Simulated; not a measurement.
Reactions of F2H6Si2Sn, SMILES `[F][Sn]([F])([SiH3])[SiH3]`.

Calculated with an electronic-structure code (gas phase, PBE0-D4/def2-TZVP geometries, no zero-point term in ΔE). CBS: MP2 limit from def2 TZ/QZ plus the TZ coupled-cluster correction, frozen cores. This one scheme is used for every species. DFT in def2-TZVPP. B3LYP here is the variant with VWN-RPA as its local correlation; programs differ in this. def2 core potentials past Kr. For Sc, Sn outer-core shells are correlated without core-valence functions, which leaves a few kJ/mol of doubt a bond. Scalar relativity is left out up to krypton. Each species was taken in one conformer, which may not be the lowest.

| reaction | CCSD/CBS(def2) (kJ/mol) | B3LYP-D4 (kJ/mol) | ωB97X-V (kJ/mol) | CCSD(T)/CBS(def2) (kJ/mol) |
| --- | --- | --- | --- | --- |
| `[F][Sn]([F])([SiH3])[SiH3]` + `O=C(O)O[SiH3]` → `O=C([SiH3])O[SiH3]` + `[OH][Sn]([F])([F])[SiH3]` | 12 | 20 | 22 | 9 |
| `[F][Sn]([F])([SiH3])[SiH3]` + H₂O → `[OH][Sn]([F])([F])[SiH3]` + SiH₄ | -5 | -2 | -9 | -5 |
| `[F][Sn]([F])([SiH3])[SiH3]` → `[F][Sn][F]` + `[SiH3][SiH3]` | 7 | -8 | 11 | 9 |
| `[F][Sn]([F])([SiH3])[SiH3]` + `CB(O)F` → `CB(F)O[SiH3]` + `[F][SnH]([F])[SiH3]` | -53 | -47 | -51 | -50 |
| `[F][Sn]([F])([SiH3])[SiH3]` + `C#CF` → `C#C[SiH3]` + `[F][Sn]([F])([F])[SiH3]` | -213 | -193 | -197 | -213 |
| `[F][Sn]([F])([SiH3])[SiH3]` + CH₄ → `[CH3][Sn]([F])([F])[SiH3]` + SiH₄ | 35 | 44 | 38 | 35 |
| `[F][Sn]([F])([SiH3])[SiH3]` + HCl → `[F][Sn]([F])([SiH3])[Cl]` + SiH₄ | -66 | -63 | -66 | -65 |
| `[F][Sn]([F])([SiH3])[SiH3]` + `[OH][Sc]([Cl])[Cl]` → `[SiH3][O][Sc]([Cl])[Cl]` + `[F][SnH]([F])[SiH3]` | -78 | -70 | -73 | -75 |
| `[F][Sn]([F])([SiH3])[SiH3]` + H–F → `[F][Sn]([F])([F])[SiH3]` + SiH₄ | -31 | -32 | -39 | -30 |

Largest T1 diagnostic: 0.017, for `[F][Sn][F]`.

Wall times of runs on species here (2 to 11 atoms): PBE0-D4/def2-TZVPP single point (21 runs), 0.15 to 6.5 s each on 2 to 4 threads; wB97X-V/def2-TZVPP single point (21 runs), 0.4 to 15 s each on 2 to 4 threads; PBE0-D4/def2-TZVP relaxation (21 runs), 0.65 to 75 s each on 2 to 4 threads, plus one NVIDIA H100 GPU for one of the runs; PBE0-D4/def2-TZVP vibrational analysis (19 runs), 0.8 s to 4.3 min each on 2 to 4 threads. They ran on various AMD EPYC, Arm Neoverse and Intel Xeon processors (where recorded). Some hosts and some GPUs were shared, and the program was a development build.
